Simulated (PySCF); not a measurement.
Metal chlorides and oxychlorides of the kind met in film growth or etching, with the metal M changed from row to row. Isolated molecules, 0 K electronic values unless said otherwise.

The HOMO from two functionals at the same geometries (TPSS-D3(BJ)/def2-SVP), both in PySCF: PBE-D3(BJ)/def2-TZVP and B3LYP-D3(BJ)/def2-TZVP. B3LYP has the VWN-RPA correlation part, as in Gaussian. 

```
species                         PBE-D3(BJ)/def2-TZVP (eV)
------------------------------  -------------------------
M = Zr ([Zr(Cl)4])                                  -8.34
M = Hf ([Hf(Cl)4])                                  -8.32
M = V, oxo ([V(=O)(Cl)3])                           -8.30
M = Nb, oxo                                         -8.38
M = Ta, oxo ([Ta(=O)(Cl)3])                         -8.29
M = Mo, oxo ([Mo(=O)(Cl)4])                         -7.63
M = W, oxo                                          -7.68
M = Cr, dioxo ([Cr(=O)2(Cl)2])                      -8.33
M = Mo, dioxo                                       -8.33
M = W, dioxo ([W(=O)2(Cl)2])                        -8.10
```

Task: What does B3LYP-D3(BJ)/def2-TZVP give for each?

Result: 
- M = Zr ([Zr(Cl)4]): -9.43
- M = Hf ([Hf(Cl)4]): -9.42
- M = V, oxo ([V(=O)(Cl)3]): -9.44
- M = Nb, oxo: -9.54
- M = Ta, oxo ([Ta(=O)(Cl)3]): -9.46
- M = Mo, oxo ([Mo(=O)(Cl)4]): -8.69
- M = W, oxo: -8.75
- M = Cr, dioxo ([Cr(=O)2(Cl)2]): -9.55
- M = Mo, dioxo: -9.67
- M = W, dioxo ([W(=O)2(Cl)2]): -9.43
Over these rows, drawn at random from the members with no instability flagged (it was tested for open shells, ions and some series alone), PBE minus B3LYP-D3(BJ): mean +1.17 eV, from +1.06 eV to +1.34 eV.
